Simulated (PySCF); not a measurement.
Species: C7H7 (charge +1).
Cartesian coordinates in Å at the B3LYP/def2-SVP level; atoms count from 1:
```xyz
14
C7H7 angstrom
C     -1.3528    0.8761   -0.0728
C     -1.5295   -0.5136   -0.0479
C     -0.5538   -1.5173    0.0121
C      0.8396   -1.3794    0.0627
C      1.6015   -0.2036    0.0648
C      1.1580    1.1245    0.0175
C     -0.1566    1.6051   -0.0434
H     -2.2704    1.4707   -0.1214
H     -2.5670   -0.8610   -0.0799
H     -0.9298   -2.5452    0.0211
H      1.4080   -2.3138    0.1060
H      2.6865   -0.3408    0.1095
H      1.9424    1.8878    0.0299
H     -0.2632    2.6940   -0.0722
```

The calculation used PySCF, B3LYP/def2-SVP geometry optimisation, gas phase.

Take the most abundant isotopes and a rigid rotor. 

(1) Give the principal moments of inertia and the rotational constants in GHz.

(2) Classify the top.

(3) Is it planar, by Δ = Ic − Ia − Ib?

## Answers

(1) Ia = 135.36, Ib = 135.39, Ic = 270.75 u·Å²; 505379 MHz·u·Å²/I gives 3733, 3733 and 1867 MHz, that is A = 3.7335, B = 3.7328, C = 1.8666 GHz.

(2) An oblate symmetric top, as the point group D7h requires two equal moments; the computed ones differ by 0.02 % because the geometry is symmetric only within the optimiser's tolerance; Ray's κ = 0.999.

(3) Planar: Δ = Ic − Ia − Ib = 0.00 u·Å². For a rigid frame Δ = −2 Σ m c², so it vanishes when all atoms lie in the ab plane; here none is more than 0.01 Å from it.

The point group D7h allows no dipole (computed: 0.00 D (about the centre of mass, as the species is charged)), so a rigid rotor has no electric-dipole lines.

Problem. Estimate the classical rotational partition function at 10 K, 50 K and 200 K.

Solution. Point group D7h, symmetry number σ = 14; q = (√π/σ)·√((kT/h)³/(ABC)), k/h = 20836.6 MHz/K: 74.7 at 10 K, 835 at 50 K, 6680 at 200 K.

Not checked by B3LYP/def2-SVP frequencies. Isolated species at its B3LYP/def2-SVP geometry, gas phase. Zero-point vibration and centrifugal distortion are left out.

Hardware: Arm Neoverse V2, one thread, shared host with 192 logical CPUs at a one-minute load of 22. Cost: 11 s wall, 0.58 GiB resident at most. These figures are those of the optimisation.
